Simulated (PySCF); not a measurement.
Species: ClGe2H7Si.
SMILES: `[SiH3][Ge@H]([Cl])[GeH3]`

The closed-shell ground state was solved at several levels (PySCF, density fitting, gas phase). Isolated species at its PBE0-D3(BJ)/def2-SVP geometry, gas phase. Relativistic effects, spin–orbit coupling among them, are left out although an element past zinc is present.

```csv
level,basis functions,HOMO (eV),LUMO (eV),gap (eV),dipole (D)
B3LYP/def2-SVPD,183,-7.57,-1.21,6.36,2.28
mPW1PW91/pcSseg-2,310,-7.79,-0.97,6.82,2.23
```

**Question.** What might PBE0/pcSseg-1 (165 basis functions) give for the same quantities?

**Answer.** HOMO -7.86 eV, LUMO -0.94 eV, gap 6.92 eV, dipole 2.35 D.

**Question.** Over all these levels, which gives the widest orbital gap and which the narrowest?

**Answer.** PBE0/pcSseg-1 (global hybrid, 25 % exact exchange) has the widest, 6.92 eV, and B3LYP/def2-SVPD (global hybrid, 20 % exact exchange) the narrowest, 6.36 eV. Functional and basis both differ between the two, so the spread mixes both effects.

**Question.** How far do the dipole and the HOMO energy spread over the levels?

**Answer.** The dipole runs from 2.23 to 2.35 D (mean 2.29 D) and the HOMO from -7.86 to -7.57 eV.

Wall times with 11 atoms in the input: PBE0/pcSseg-1 NMR shielding, 33 s; mPW1PW91/pcSseg-2 NMR shielding, 90 s; TDDFT B3LYP/def2-SVPD, 2.9 min. They ran on one thread of Arm Neoverse N1. Each time covers all that its run computed. The hosts were shared with other jobs, which can slow a run.
